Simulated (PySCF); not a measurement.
Spectrum to structure. Method: PySCF, TDDFT PBE0/def2-SVPD, vertical, gas phase, core orbitals frozen in the response. Geometries: GFN2-xTB, one conformer each.

```csv
state,E (eV),f,"main configurations (H = HOMO, L = LUMO)"
S1,4.89,0.0025,H→L (96%)
S2,5.66,0.0027,H-1→L (97%)
S3,5.69,0.016,H→L+1 (96%)
S4,6.57,0.067,H→L+2 (84%)
S5,6.72,0.0094,"H→L+3 (83%), H→L+2 (11%)"
S6,6.85,0.010,"H-2→L (76%), H-2→L+1 (9%)"
S7,7.32,0.192,"H→L+4 (75%), H-1→L+1 (19%)"
S8,7.47,0.138,"H-1→L+1 (50%), H→L+4 (19%), H→L+6 (18%)"
```

Triplets computed (Tamm–Dancoff): 3.82, 4.72, 5.12 eV.

Question: Which candidate is it?
A. `[H]/P=P\C[SiH3]` (CH6P2Si)
B. `CP1C=C1` (C3H5P)
C. `C(SC)C` (C3H8S)

Answer: B. Its S1 lies at 4.89 eV; the nearest of the others has S1 at 5.43 eV. S1 is HOMO→LUMO (96%). Löwdin shares by element: HOMO phosphorus 48%, carbon 47%; LUMO carbon 75% or more, phosphorus 8%, hydrogen 7% or more. At the same level the other candidates give, for their lowest levels:
- `CCSC`: 5.43 eV (f 0.000); 5.85 eV (f 0.026); 6.29 eV (f 0.018); 6.62 eV (f 0.022); 6.99 eV (f 0.018); T1 4.98 eV; HOMO -6.26, LUMO 0.66 eV
- `[H]/P=P\C[SiH3]`: 3.59 eV (f 0.001); 3.93 eV (f 0.010); 4.34 eV (f 0.137); 5.98 eV (f 0.002); 6.20 eV (f 0.001); T1 2.09 eV; HOMO -7.26, LUMO -2.62 eV

Cost: 3 timed runs behind this (TDDFT PBE0/def2-SVPD; inputs of 9 to 12 atoms) took 5.5 to 12 s of wall time each, on one thread of Arm Neoverse V2 (where recorded). Some hosts were shared with other jobs.
